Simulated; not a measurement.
Reactions of BClH$_{4}$OSSi (`[SiH3]OB(S)Cl`).

Isolated molecules relaxed with PBE0-D4/def2-TZVP; ΔE leaves out vibrations. CBS: MP2 limit from def2 TZ/QZ plus the TZ coupled-cluster correction, frozen cores. This one scheme is used for every species. DFT in def2-TZVPP. def2 core potentials past Kr. For Ga, Hf outer-core shells are correlated without core-valence functions, which leaves a few kJ/mol of doubt a bond. Scalar relativity is left out up to krypton. One conformer a species, not always the lowest.

```tsv
reaction	CCSD(T)/CBS(def2) (eV)
`[SiH3]OB(S)Cl` + `[SiH3][SiH3]` → `[SiH3]OBCl` + `[SiH3][SiH2]S`	0.04
`[SiH3]OB(S)Cl` + `NB(O)O[SiH3]` → `OB(S)Cl` + `NB(O[SiH3])O[SiH3]`	?
`[SiH3]OB(S)Cl` + `OPS` → `OP([SiH3])S` + `OB(S)Cl`	0.78
`[SiH3]OB(S)Cl` + `C=C[SiH2]S` → `C=CB(S)Cl` + `[SiH3]O[SiH2]S`	-0.17
`[SiH3]OB(S)Cl` + `B1C[SiH2]C1` → `[SiH3][SiH]1CBC1` + `OB(S)Cl`	?
`[SiH3]OB(S)Cl` + `[NH2][Ga]([Cl])[Cl]` → `SB(Cl)Cl` + `[NH2][Ga]([Cl])[O][SiH3]`	0.91
`[SiH3]OB(S)Cl` + `CC(C)CCCl` → `[SiH3]OB(Cl)Cl` + `CC(C)CCS`	-0.25
`[SiH3]OB(S)Cl` + `N[SiH2]O[SiH2][SiH3]` → `NB(Cl)O[SiH3]` + `[SiH3][SiH2]O[SiH2]S`	-0.44
`[SiH3]OB(S)Cl` + `N[SiH3]` → `NB(S)Cl` + `[SiH3]O[SiH3]`	?
`[SiH3]OB(S)Cl` + `[NH2][Hf]([F])([Cl])[Cl]` → `NB(S)O[SiH3]` + `[F][Hf]([Cl])([Cl])[Cl]`	-1.06
```

(1) Fill in the missing values. (Best estimate.)

Largest T1 diagnostic: 0.014, for `[NH2][Hf]([F])([Cl])[Cl]`.

Results:

(1) Computed: `[SiH3]OB(S)Cl` + `NB(O)O[SiH3]` → `OB(S)Cl` + `NB(O[SiH3])O[SiH3]`: -0.05 eV; `[SiH3]OB(S)Cl` + `B1C[SiH2]C1` → `[SiH3][SiH]1CBC1` + `OB(S)Cl`: +0.83 eV; `[SiH3]OB(S)Cl` + `N[SiH3]` → `NB(S)Cl` + `[SiH3]O[SiH3]`: -0.49 eV.

Wall-clock times of runs on species here (5 to 18 atoms): PBE0-D4/def2-TZVPP single point (29 runs), 0.6 to 16 s each on 2 to 4 threads, plus one NVIDIA H100 GPU for 4 of the runs; PBE0-D4/def2-TZVP vibrational analysis (22 runs), 15 s to 3.6 min each on 2 to 4 threads, plus one NVIDIA H100 GPU for 2 of the runs. They ran on various AMD EPYC, Arm Neoverse and Intel Xeon processors (where recorded). Some hosts and some GPUs were shared, so the times are rough. The program was a development build.
